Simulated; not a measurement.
Species: the rhodium ion Rh13+. Configuration: [Ne] 3s2 3p5 3d10 4s2 4p3 (not the ground configuration).

Method: scalar-relativistic Kohn-Sham, LDA (Slater exchange, Perdew-Wang correlation), spin-polarised, spherical densities, finite nucleus; open shells are filled with parallel spins first (spin-orbit coupling, left out, can overturn this in heavy ions); Fermi nuclear charge, rms radius 4.4945 fm; computed with a radial shooting solver on a logarithmic mesh with Libxc functionals.

Energy parts (hartree):
| part | energy |
|---|---|
| total | -4704.19098 |
| kinetic | 4873.20032 |
| electron-nucleus | -10994.50284 |
| Hartree | 1539.92859 |
| exchange-correlation | -122.81705 |

Orbitals (lengths in bohr, moments of r in powers of bohr; r(max) is where P^2 peaks):
orbital  occ.  eigenvalue (hartree)   r(max)
1s up       1             -857.7168  0.02120
1s down     1             -857.6254  0.02120
2s up       1             -134.4207   0.1199
2s down     1             -134.3572   0.1199
2p up       3             -121.8437  0.09567
2p down     3             -121.7574  0.09570
3s up       1             -33.00967   0.3494
3s down     1             -32.87164   0.3495
3p up       3             -28.85700   0.3417
3p down     2             -28.71457   0.3419
3d up       5             -22.24479   0.2867
3d down     5             -22.11298   0.2865
4s up       1             -12.43561   0.8225
4s down     1             -12.20067   0.8215
4p up       3             -11.05101   0.8554
4p down     0             -10.81964   0.8551

The highest occupied level is 4p up at -300.71 eV. The electron density at the nucleus is 1.235e+05 e/bohr^3 (large components only). Spin moment in Bohr magnetons: 4.

The run behind this took 0.12 s of wall time on one thread (processor not recorded).
